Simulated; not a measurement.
Values are calculated unless marked as measured or tabulated.
The mean radii <r> (bohr) of the occupied orbitals of an atom or ion are listed with their occupations. Code: a radial shooting solver on a logarithmic mesh with Libxc functionals. Model: Dirac Kohn-Sham, LDA (Slater exchange, Perdew-Zunger correlation), spin-unpolarised, spherical densities, point nucleus.

| orbital | occ. | <r> |
|---|---|---|
| 1s1/2 | 2 | 0.01027 |
| 2s1/2 | 2 | 0.04223 |
| 2p1/2 | 2 | 0.03316 |
| 2p3/2 | 4 | 0.04606 |
| 3s1/2 | 2 | 0.1117 |
| 3p1/2 | 2 | 0.1038 |
| 3p3/2 | 4 | 0.1268 |
| 3d3/2 | 4 | 0.1082 |
| 3d5/2 | 6 | 0.1145 |
| 4s1/2 | 2 | 0.2400 |
| 4p1/2 | 2 | 0.2363 |
| 4p3/2 | 4 | 0.2788 |
| 4d3/2 | 4 | 0.2705 |
| 4d5/2 | 6 | 0.2820 |
| 4f5/2 | 6 | 0.2616 |
| 4f7/2 | 8 | 0.2670 |
| 5s1/2 | 2 | 0.4775 |
| 5p1/2 | 2 | 0.4877 |
| 5p3/2 | 4 | 0.5732 |
| 5d3/2 | 4 | 0.6109 |
| 5d5/2 | 6 | 0.6375 |
| 6s1/2 | 2 | 0.9988 |
| 6p1/2 | 2 | 1.080 |
| 5f5/2 | 6 | 0.7687 |
| 5f7/2 | 8 | 0.7885 |
| 6p3/2 | 4 | 1.331 |
| 7s1/2 | 2 | 2.690 |
| 6d3/2 | 4 | 1.899 |
| 6d5/2 | 3 | 2.090 |

Name the element and its charge. Open shells, if any, fill j = l - 1/2 first.

Answer. Z = 109, meitnerium, charge 0: Mt in [Rn] 5f14 6d7 7s2. The 1s radius gives Z: for a bare nucleus <r> = (2 gamma + 1)/(2Z) with gamma = sqrt(1 - (Z/c)^2), 0.01015 bohr for Z = 109, and screening makes it slightly larger (0.01027 here). The occupations add up to 109, and the charge is Z minus that.

Time and hardware: the calculation behind this needed 0.17 s (wall time) on one thread (processor not recorded).
